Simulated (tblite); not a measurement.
C5H9N2O (charge +1).
Atom-mapped SMILES: `[NH2:1]/[C:2]([OH:3])=[CH:4]\[CH:5]=[CH:6]/[CH:7]=[NH2+:8]` (hydrogens: H9, H10 on N1; H11 on O3; H12 on C4; H13 on C5; H14 on C6; H15 on C7; H16, H17 on N8)

Structure optimised with GFN2-xTB, isolated species.

Q: Give the optimised bond lengths and angles.

A: 
```json
{"bond": "N1–C2", "length (Å)": "1.332", "order": "single"}
{"bond": "C2–O3", "length (Å)": "1.316", "order": "single"}
{"bond": "C2=C4", "length (Å)": "1.401", "order": "double"}
{"bond": "C4–C5", "length (Å)": "1.379", "order": "single"}
{"bond": "C5=C6", "length (Å)": "1.396", "order": "double"}
{"bond": "C6–C7", "length (Å)": "1.376", "order": "single"}
{"bond": "C7=N8", "length (Å)": "1.323", "order": "double"}
{"bond": "N1–H9, N1–H10", "length (Å)": "1.007", "order": "single"}
{"bond": "O3–H11", "length (Å)": "0.969", "order": "single"}
{"bond": "C4–H12", "length (Å)": "1.078", "order": "single"}
{"bond": "C5–H13", "length (Å)": "1.083", "order": "single"}
{"bond": "C6–H14", "length (Å)": "1.081", "order": "single"}
{"bond": "C7–H15", "length (Å)": "1.081", "order": "single"}
{"bond": "N8–H16", "length (Å)": "1.010", "order": "single"}
{"bond": "N8–H17", "length (Å)": "1.007", "order": "single"}
```

Bonds in one row agree within 0.01 Å and their mean is given. Orders are formal, as drawn. A selection of angles:
```json
{"angle": "N1–C2–O3", "degrees": "119.3"}
{"angle": "N1–C2–C4", "degrees": "124.7"}
{"angle": "O3–C2–C4", "degrees": "115.9"}
{"angle": "C2–C4–C5", "degrees": "125.7"}
{"angle": "C4–C5–C6", "degrees": "127.1"}
{"angle": "C5–C6–C7", "degrees": "125.7"}
{"angle": "C6–C7–N8", "degrees": "123.7"}
{"angle": "H9–N1–C2", "degrees": "121.9"}
{"angle": "H10–N1–C2", "degrees": "120.9"}
{"angle": "H11–O3–C2", "degrees": "114.7"}
{"angle": "H16–N8–C7", "degrees": "120.4"}
```

Dihedral angles: N1–C2–C4–C5 -1° (synperiplanar); C2–C4–C5–C6 180° (antiperiplanar); C4–C5–C6–C7 -1° (synperiplanar); C5–C6–C7–N8 180° (antiperiplanar); H11–O3–C2–N1 0° (synperiplanar).

C5 (alkene CH carbon) is planar (angles 127.1°, 118.2° and 114.6°, sum 360.0°, 0.00 Å off the plane of its three neighbours). N8 (nitrogen bonded to C and 2 H) is planar (angles 121.7°, 120.4° and 117.9°, sum 360.0°, 0.00 Å off the plane of its three neighbours). The 8 heavy atoms lie in one plane (0.012 Å rms). C4 (alkene CH carbon) is planar (angles 125.7°, 120.6° and 113.7°, sum 360.0°, 0.00 Å off the plane of its three neighbours). N1 (enamine nitrogen) is planar (angles 121.9°, 120.9° and 117.2°, sum 360.0°, 0.00 Å off the plane of its three neighbours). C2 (vinylic carbon bearing oxygen) is planar (angles 124.7°, 119.3° and 115.9°, sum 360.0°, 0.00 Å off the plane of its three neighbours). C6 (alkene CH carbon) is planar (angles 125.7°, 117.3° and 117.0°, sum 360.0°, 0.00 Å off the plane of its three neighbours).

Its GFN2-xTB frequencies are all real (lowest 64 cm⁻¹). Torsions: N1–C2–O3–H 0°, C2–C4–C5–C6 180°, C5–C6–C7–N8 180°.

The run took 0.38 s on one thread, Arm Neoverse V2 (aarch64), shared host with 96 logical CPUs at a one-minute load of 24. These figures are those of the optimisation.

One conformer stands for the species.

The numbers are calculated, not measured.
